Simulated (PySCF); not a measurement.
C₇H₉O, charge +1, singlet, geometry from GFN2-xTB.

PySCF was given this input:
```python
from pyscf import gto, scf, dft

mol = gto.M(
    atom='''
C     2.879518    0.205667    0.421664
C     1.408264    0.100958    0.215973
C     0.719878    1.099582   -0.471527
C    -0.644451    1.011042   -0.686288
C    -1.305231   -0.098103   -0.201796
O    -2.753556   -0.229070   -0.470449
C    -0.669329   -1.109292    0.485419
C     0.696326   -0.999149    0.688334
H     3.211872   -0.433855    1.233878
H     3.171359    1.231728    0.630316
H     3.397338   -0.104583   -0.486074
H     1.256117    1.958351   -0.843141
H    -1.167631    1.786954   -1.223692
H    -3.168758    0.655900   -0.554143
H    -3.182406   -0.777136    0.221166
H    -1.210949   -1.967912    0.851561
H     1.211656   -1.781116    1.223047
''',
    basis='sto-3g',
    charge=1,
    spin=0,
    verbose=4,
)

mf = dft.RKS(mol)
mf.xc = 'pbe0'
mf.kernel()
```

Q: What does this run give for the HOMO-LUMO gap, Mulliken (on the basis functions themselves) charges in atom order, number of basis functions, nuclear repulsion energy?

A: 
| Item | Value |
|---|---|
| HOMO-LUMO gap | 7.82 eV |
| Mulliken (on the basis functions themselves) charges in atom order | C1 -0.25, C2 0.04, C3 -0.06, C4 -0.09, C5 0.09, O6 -0.18, C7 -0.09, C8 -0.06, H9 0.11, H10 0.11, H11 0.12, H12 0.13, H13 0.12, H14 0.38, H15 0.38, H16 0.12, H17 0.13 |
| number of basis functions | 49 |
| nuclear repulsion energy | 353.7195 Eh |
